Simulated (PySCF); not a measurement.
Intended: C2H3O (SMILES C=C=[OH+]), charge +1, singlet, at a GFN2-xTB geometry, CCSD/6-31G* run with PySCF.

Input for PySCF:
```python
from pyscf import gto, scf, cc

mol = gto.Mole()
mol.atom = '''
C 
C  1 1.260905
H  1 1.085675 2 123.570378
H  1 1.085675 3 112.849855 2 -178.919498
O  2 1.211045 3 153.596134 1 168.856931
H  5 0.985073 2 122.556179 3 100.605194
'''
mol.basis = '6-31g*'
mol.charge = 1
mol.verbose = 4
mol.build()

mf = scf.RHF(mol)
mf.max_cycle = 2
mf.kernel()

mycc = cc.CCSD(mf)
mycc.kernel()
print('E(CCSD) = %.10f' % mycc.e_tot)
```

It wrote (shortened):

```
diis_space = 8
diis_damp = 0
SCF conv_tol = 1e-09
SCF conv_tol_grad = None
SCF max_cycles = 2
direct_scf = True
direct_scf_tol = 1e-13
Set gradient conv threshold to 3.16228e-05
Initial guess from minao.
init E= -152.993045447268
  HOMO = -0.261708620083161  LUMO = 0.00292159445820417  gap/eV = 7.20095
cycle= 1 E= -151.894463567205  delta_E=  1.1  |g|= 0.538  |ddm|= 2.26
  HOMO = -0.729095213857358  LUMO = -0.24433763954534  gap/eV = 13.19093
cycle= 2 E= -151.96661833666  delta_E= -0.0722  |g|= 0.231  |ddm|= 0.659
SCF not converged.
SCF energy = -151.96661833666

******** <class 'pyscf.cc.ccsd.CCSD'> ********
CC2 = 0
CCSD nocc = 11, nmo = 48
max_cycle = 50
direct = 0
conv_tol = 1e-07
conv_tol_normt = 1e-05
diis_space = 6
diis_start_cycle = 0
diis_start_energy_diff = 1e+09
Init t2, MP2 energy = -152.393644267652  E_corr(MP2) -0.427025930992088
Init E_corr(CCSD) = -0.442539088825369
cycle = 1  E_corr(CCSD) = -0.426695860091886  dE = 0.0158432287  norm(t1,t2) = 0.0909949
cycle = 2  E_corr(CCSD) = -0.448455815120676  dE = -0.021759955  norm(t1,t2) = 0.0369669
cycle = 3  E_corr(CCSD) = -0.445587536181063  dE = 0.00286827894  norm(t1,t2) = 0.0180845
cycle = 4  E_corr(CCSD) = -0.448038751172367  dE = -0.00245121499  norm(t1,t2) = 0.00596119
cycle = 5  E_corr(CCSD) = -0.448116301457195  dE = -7.75502848e-05  norm(t1,t2) = 0.0014634
cycle = 6  E_corr(CCSD) = -0.448018876916155  dE = 9.7424541e-05  norm(t1,t2) = 0.000724199
cycle = 7  E_corr(CCSD) = -0.448010323679264  dE = 8.55323689e-06  norm(t1,t2) = 0.000203658
cycle = 8  E_corr(CCSD) = -0.448021422058154  dE = -1.10983789e-05  norm(t1,t2) = 7.45689e-05
cycle = 9  E_corr(CCSD) = -0.44802730017307  dE = -5.87811492e-06  norm(t1,t2) = 3.9514e-05
cycle = 10  E_corr(CCSD) = -0.448025801971198  dE = 1.49820187e-06  norm(t1,t2) = 8.82529e-06
cycle = 11  E_corr(CCSD) = -0.448026115947518  dE = -3.1397632e-07  norm(t1,t2) = 3.67039e-06
cycle = 12  E_corr(CCSD) = -0.448025800888158  dE = 3.1505936e-07  norm(t1,t2) = 1.20805e-06
cycle = 13  E_corr(CCSD) = -0.448025794979436  dE = 5.90872284e-09  norm(t1,t2) = 4.19363e-07
CCSD converged
E(CCSD) = -152.414644131639  E_corr = -0.4480257949794355
E(CCSD) = -152.4146441316
```

Question: What went wrong, and how is it mended?

Answer: The correlated step ran on an unconverged SCF. The run doesn't converge: `SCF not converged.`. Mend: converge the SCF first.
```diff
 mf = scf.RHF(mol)
-mf.max_cycle = 2
 mf.kernel()
```
The mended run converges to -152.41601 Eh.
